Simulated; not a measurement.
Computed with an electronic-structure code on PBE0-D4/def2-TZVP structures; ΔE is electronic, products minus reactants. CBS: MP2 limit from def2 TZ/QZ plus the TZ coupled-cluster correction, frozen cores. This one scheme is used for every species. Functionals use def2-TZVPP. For Ge outer-core shells are correlated without core-valence functions, which leaves a few kJ/mol of doubt a bond. Scalar relativity is left out up to krypton. Each species was taken in one conformer, which may not be the lowest.

Consider the ligand exchange at the Si–C bond: `O[SiH2]C[SiH](O)F` + `C[NH][GeH3]` → `C[N]([GeH3])[SiH](O)F` + `C[SiH2]O`.

CCSD(T)/CBS gives -57.5 kJ/mol.

**Question.** Another level gave -55.2 kJ/mol. Which?
A. HF/def2-TZVPP
B. CCSD/def2-TZVPP
C. PBE-D4/def2-TZVPP
D. ωB97M-V/def2-TZVPP

**Answer.** D. ωB97M-V -55.2, HF/def2-TZVPP -65.7, CCSD/def2-TZVPP -59.8, PBE-D4 -48.2 kJ/mol.

Largest T1 diagnostic among the species: 0.012.

In def2-TZVPP, CCSD(T) changes the Hartree–Fock value by +7.0 kJ/mol (the triples alone add +1.1 kJ/mol) and MP2 changes it by +5.3 kJ/mol.

CCSD(T)/CBS has its own doubt, a few kJ/mol and more with outer-core shells, so smaller differences from it don't rank the levels.

Wall times of runs on species here (9 to 14 atoms): PBE-D4/def2-TZVPP single point (4 runs), 3.6 to 11 s each on 2 threads, plus one NVIDIA H100 GPU for 2 of the runs; PBE0-D4/def2-TZVP vibrational analysis (2 runs), 2.1 to 2.8 min each on 2 threads. The processor was AMD EPYC 7R13 (where recorded). Some hosts and some GPUs were shared with other jobs. The program was a development build.
